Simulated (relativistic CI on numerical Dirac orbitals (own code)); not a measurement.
Energy levels of Rf²²⁺

Computed by Dirac-Coulomb-Breit CI, KLI orbitals optimised for each configuration, QED by a radiative potential, unscaled Slater integrals (own radial code, finite nucleus).

Configuration list (outside the closed core [Xe] 4f14): 5d¹⁰5f²6s², 5d¹⁰5f³6s, 5d¹⁰5f²6s6p, 5d¹⁰5f6s²6p, 5d¹⁰5f²6s6d, 5d¹⁰5f6s6p², 5d¹⁰5f6s²5g, 5d⁹5f³6s², 5d¹⁰5f³6d, 5d¹⁰5f6s²6d, 5d¹⁰5f²6s6f, 5d¹⁰6s²6p², 5d¹⁰6s6p³, 5d¹⁰6s6p²6d, 5d¹⁰6s²6d², 5d¹⁰6s6p6d², 5d¹⁰6s6d³. Double excitations out of closed p, d and f shells are left out; levels of such configurations are missing from the list, as are those of other unlisted configurations, and high levels can miss mixing partners.

The lowest level is 5d¹⁰5f²6s² ³H4, with 83 % of that term; Hund's rules for 5d¹⁰5f²6s² give ³H with J = 4, in agreement.

| No. | Configuration | Term | J | E (cm⁻¹) | % | Landé g | Lifetime (s) | jj configuration (%) |
| --- | --- | --- | --- | --- | --- | --- | --- | --- |
| 1 | 5d¹⁰5f²6s² | ³H | 4 | 0.0 | 83 | 0.836 |  | 5f5/2^2 (99) |
| 2 | 5d¹⁰5f²6s² | ³F | 2 | 13441.2 | 77 | 0.752 | 3.72e+02 | 5f5/2^2 (94) |
| 3 | 5d¹⁰5f²6s² | ³H | 5 | 34195.9 | 100 | 1.031 | 1.15e-03 | 5f5/2 5f7/2 (100) |
| 4 | 5d¹⁰5f²6s² | ¹G | 4 | 41668.3 | 45 | 1.069 | 3.19e-03 | 5f5/2 5f7/2 (99) |
| 5 | 5d¹⁰5f²6s² | ³F | 3 | 42402.1 | 100 | 1.081 | 1.96e-03 | 5f5/2 5f7/2 (100) |
| 6 | 5d¹⁰5f²6s² | ³P | 0 | 51306.6 | 83 |  | 5.77e-01 | 5f5/2^2 (92) |
| 7 | 5d¹⁰5f²6s² | ³H | 6 | 56828.3 | 69 | 1.113 | 5.55e-03 | 5f5/2 5f7/2 (69) |
| 8 | 5d¹⁰5f²6s² | ³P | 2 | 63149.7 | 45 | 1.161 | 1.53e-03 | 5f5/2 5f7/2 (91) |
| 9 | 5d¹⁰5f³6s | ⁵I° | 4 | 72298.2 | 77 | 0.650 | 2.38e-05 | 5f5/2^3 6s (88) |
| 10 | 5d¹⁰5f²6s² | ³P | 1 | 72890.9 | 100 | 1.499 | 3.86e-03 | 5f5/2 5f7/2 (100) |
| 11 | 5d¹⁰5f²6s² | ³F | 4 | 79495.2 | 58 | 1.139 | 8.24e-04 | 5f7/2^2 (100) |
| 12 | 5d¹⁰5f³6s | ⁵I° | 5 | 82650.8 | 56 | 0.932 | 1.67e-05 | 5f5/2^3 6s (78) |
| 13 | 5d¹⁰5f²6s² | ¹I | 6 | 84389.4 | 69 | 1.049 | 9.88e-04 | 5f7/2^2 (69) |
| 14 | 5d¹⁰5f³6s | ⁵F° | 1 | 98528.6 | 57 | 0.285 | 1.24e-06 | 5f5/2^3 6s (84) |
| 15 | 5d¹⁰5f²6s² | ³P | 2 | 102538.4 | 53 | 1.247 | 7.53e-04 | 5f7/2^2 (96) |
| 16 | 5d¹⁰5f³6s | ⁵F° | 2 | 102961.6 | 37 | 1.159 | 1.69e-06 | 5f5/2^3 6s (82) |
| 17 | 5d¹⁰5f³6s | ⁵I° | 6 | 105896.9 | 83 | 1.070 | 3.92e-05 | 5f5/2^2 5f7/2 6s (88) |
| 18 | 5d¹⁰5f³6s | ⁵G° | 2 | 112002.5 | 66 | 0.521 | 1.78e-04 | 5f5/2^3 6s (80) |
| 19 | 5d¹⁰5f³6s | ⁵I° | 5 | 112244.0 | 38 | 0.963 | 7.96e-06 | 5f5/2^2 5f7/2 6s (74) |
| 20 | 5d¹⁰5f³6s | ⁵G° | 3 | 117209.5 | 32 | 1.086 | 4.64e-06 | 5f5/2^3 6s (65) |
| 21 | 5d¹⁰5f³6s | ³G° | 4 | 121544.3 | 32 | 0.981 | 4.70e-06 | 5f5/2^2 5f7/2 6s (88) |
| 22 | 5d¹⁰5f³6s | ⁵I° | 7 | 122658.1 | 74 | 1.140 | 7.77e-05 | 5f5/2^2 5f7/2 6s (58) |
| 23 | 5d¹⁰5f³6s | ⁵S° | 2 | 123237.5 | 39 | 1.442 | 3.91e-06 | 5f5/2^2 5f7/2 6s (91) |
| 24 | 5d¹⁰5f³6s | ⁵F° | 3 | 124699.3 | 42 | 1.057 | 4.14e-06 | 5f5/2^2 5f7/2 6s (91) |
| 25 | 5d¹⁰5f³6s | ³I° | 5 | 126456.2 | 43 | 1.063 | 3.93e-06 | 5f5/2^2 5f7/2 6s (99) |
| 26 | 5d¹⁰5f³6s | ⁵F° | 4 | 133540.2 | 51 | 1.166 | 3.35e-06 | 5f5/2^2 5f7/2 6s (77) |
| 27 | 5d¹⁰5f³6s | ³K° | 6 | 134498.8 | 52 | 0.947 | 7.44e-06 | 5f5/2^2 5f7/2 6s (93) |
| 28 | 5d¹⁰5f³6s | ⁵I° | 8 | 135686.8 | 53 | 1.178 | 1.60e-02 | 5f5/2^2 5f7/2 6s (55) |
| 29 | 5d¹⁰5f³6s | ⁵F° | 1 | 135701.5 | 26 | 1.060 | 9.29e-07 | 5f5/2^2 5f7/2 6s (85) |
| 30 | 5d¹⁰5f³6s | ³F° | 2 | 137221.0 | 30 | 1.103 | 9.27e-07 | 5f5/2^2 5f7/2 6s (77) |
| 31 | 5d¹⁰5f³6s | ⁵G° | 4 | 138130.9 | 62 | 1.094 | 5.00e-06 | 5f5/2^2 5f7/2 6s (84) |
| 32 | 5d¹⁰5f³6s | ³G° | 3 | 139673.9 | 60 | 0.939 | 1.96e-06 | 5f5/2^2 5f7/2 6s (85) |
| 33 | 5d¹⁰5f³6s | ⁵D° | 0 | 144530.6 | 64 |  | 1.24e-04 | 5f5/2^2 5f7/2 6s (99) |
| 34 | 5d¹⁰5f³6s | ³D° | 3 | 144833.3 | 27 | 1.156 | 1.93e-06 | 5f5/2^2 5f7/2 6s (76) |
| 35 | 5d¹⁰5f²6s² | ¹S | 0 | 146610.7 | 82 |  | 2.63e-04 | 5f7/2^2 (92) |
| 36 | 5d¹⁰5f³6s | ⁵G° | 5 | 146918.5 | 32 | 1.214 | 1.23e-06 | 5f5/2^2 5f7/2 6s (54) |
| 37 | 5d¹⁰5f³6s | ³L° | 7 | 147870.1 | 40 | 0.983 | 1.30e-04 | 5f5/2^2 5f7/2 6s (83) |
| 38 | 5d¹⁰5f³6s | ³H° | 6 | 148078.0 | 38 | 1.169 | 8.68e-07 | 5f5/2^2 5f7/2 6s (67) |
| 39 | 5d¹⁰5f³6s | ⁵D° | 2 | 148962.5 | 47 | 1.165 | 1.59e-06 | 5f5/2^2 5f7/2 6s (97) |
| 40 | 5d¹⁰5f³6s | ⁵D° | 1 | 150008.9 | 47 | 1.320 | 1.52e-06 | 5f5/2^2 5f7/2 6s (97) |
| 41 | 5d¹⁰5f³6s | ¹K° | 7 | 154130.9 | 39 | 1.052 | 3.11e-06 | 5f5/2^2 5f7/2 6s (50) |
| 42 | 5d¹⁰5f³6s | ³G° | 3 | 155785.1 | 52 | 1.020 | 1.26e-06 | 5f5/2^2 5f7/2 6s (93) |
| 43 | 5d¹⁰5f³6s | ³I° | 5 | 156976.6 | 47 | 0.992 | 1.03e-06 | 5f5/2^2 5f7/2 6s (75) |
| 44 | 5d¹⁰5f³6s | ³I° | 6 | 157793.9 | 49 | 0.995 | 3.93e-05 | 5f5/2 5f7/2^2 6s (78) |
| 45 | 5d¹⁰5f³6s | ³D° | 1 | 159137.0 | 54 | 0.843 | 3.55e-07 | 5f5/2^2 5f7/2 6s (79) |
| 46 | 5d¹⁰5f³6s | ³D° | 2 | 159186.9 | 33 | 1.119 | 2.04e-06 | 5f5/2^2 5f7/2 6s (49) |
| 47 | 5d¹⁰5f³6s | ³H° | 5 | 160685.0 | 38 | 1.144 | 3.09e-06 | 5f5/2 5f7/2^2 6s (83) |
| 48 | 5d¹⁰5f³6s | ³G° | 4 | 162751.6 | 43 | 1.089 | 9.04e-07 | 5f5/2 5f7/2^2 6s (69) |
| 49 | 5d¹⁰5f³6s | ¹G° | 4 | 163599.8 | 28 | 1.043 | 1.39e-06 | 5f5/2^2 5f7/2 6s (53) |
| 50 | 5d¹⁰5f³6s | ³L° | 8 | 163727.7 | 40 | 1.105 | 1.41e-03 | 5f5/2^2 5f7/2 6s (41) |
| 51 | 5d¹⁰5f³6s | ³H° | 6 | 168398.4 | 61 | 1.111 | 2.55e-06 | 5f5/2 5f7/2^2 6s (77) |
| 52 | 5d¹⁰5f³6s | ³D° | 3 | 169146.4 | 39 | 1.126 | 9.57e-07 | 5f5/2 5f7/2^2 6s (88) |
| 53 | 5d¹⁰5f³6s | ³D° | 2 | 170861.6 | 28 | 1.217 | 6.96e-07 | 5f5/2 5f7/2^2 6s (55) |
| 54 | 5d¹⁰5f³6s | ³G° | 4 | 172848.8 | 33 | 1.110 | 1.69e-06 | 5f5/2 5f7/2^2 6s (66) |
| 55 | 5d¹⁰5f³6s | ¹H° | 5 | 174145.7 | 42 | 1.014 | 2.07e-06 | 5f5/2 5f7/2^2 6s (84) |
| 56 | 5d¹⁰5f³6s | ³I° | 7 | 174577.9 | 51 | 1.020 | 3.66e-04 | 5f5/2 5f7/2^2 6s (85) |
| 57 | 5d¹⁰5f³6s | ³S° | 1 | 175372.2 | 40 | 1.245 | 8.59e-07 | 5f5/2 5f7/2^2 6s (93) |
| 58 | 5d¹⁰5f³6s | ⁵D° | 4 | 176415.7 | 63 | 1.316 | 8.44e-06 | 5f5/2 5f7/2^2 6s (65) |
| 59 | 5d¹⁰5f³6s | ³P° | 0 | 177360.2 | 64 |  | 2.93e-06 | 5f5/2 5f7/2^2 6s (99) |
| 60 | 5d¹⁰5f³6s | ⁵G° | 6 | 177769.5 | 42 | 1.178 | 6.59e-07 | 5f5/2 5f7/2^2 6s (83) |
| 61 | 5d¹⁰5f³6s | ³F° | 3 | 178882.4 | 50 | 1.163 | 1.25e-06 | 5f5/2 5f7/2^2 6s (96) |
| 62 | 5d¹⁰5f³6s | ³H° | 5 | 181861.7 | 34 | 1.110 | 7.83e-07 | 5f5/2 5f7/2^2 6s (54) |
| 63 | 5d¹⁰5f³6s | ³D° | 2 | 183609.8 | 36 | 1.099 | 6.95e-07 | 5f5/2 5f7/2^2 6s (86) |
| 64 | 5d¹⁰5f³6s | ³D° | 1 | 185665.8 | 35 | 1.067 | 5.10e-07 | 5f5/2 5f7/2^2 6s (92) |
| 65 | 5d¹⁰5f³6s | ³I° | 7 | 185739.5 | 86 | 1.124 | 4.84e-07 | 5f5/2 5f7/2^2 6s (97) |
| 66 | 5d¹⁰5f³6s | ³H° | 4 | 187592.1 | 37 | 1.010 | 8.76e-07 | 5f5/2 5f7/2^2 6s (89) |
| 67 | 5d¹⁰5f³6s | ³L° | 9 | 189157.2 | 100 | 1.109 | 2.44e-03 | 5f5/2 5f7/2^2 6s (100) |
| 68 | 5d¹⁰5f³6s | ³D° | 2 | 189345.0 | 38 | 1.185 | 4.62e-07 | 5f5/2 5f7/2^2 6s (93) |
| 69 | 5d¹⁰5f³6s | ³G° | 5 | 192908.6 | 45 | 1.056 | 9.44e-07 | 5f5/2 5f7/2^2 6s (91) |
| 70 | 5d¹⁰5f6s²6p | ³G | 3 | 193748.5 | 72 | 0.826 | 2.43e-06 | 5f5/2 6p1/2 (100) |

Energies count from the lowest computed level; ° marks odd parity; lifetimes are radiative, by E1, M1, E2, M2, E3 decay to levels of this space only. Filled j subshells are mostly left out of the jj labels.

The mean weight of the leading LS term, summed over parents, in these 70 levels is 53 %, and that of the leading jj configuration (from the same eigenvectors) 82 %, so jj coupling describes them better and the LS labels are nominal.

At this charge transitions that keep the count of f electrons are usually good to a few per cent. Terms inside the open d or f shell come out 10 to 20 % too wide with unscaled integrals. Levels that differ in their count of f electrons can be misplaced by several ten thousand cm⁻¹, since the correlation energy of f electrons is missing or only estimated; rates across such gaps can be off by orders of magnitude.

LS names give the leading component of a level, which can be under half, so a name can repeat, a term be missing and a line seem to break the LS rules.

Time and hardware: the run behind this took 3.9 s (wall time) on one thread of Intel Xeon Platinum 8259CL (Skylake/Cascade Lake). The host was shared with other jobs, which can slow a run.
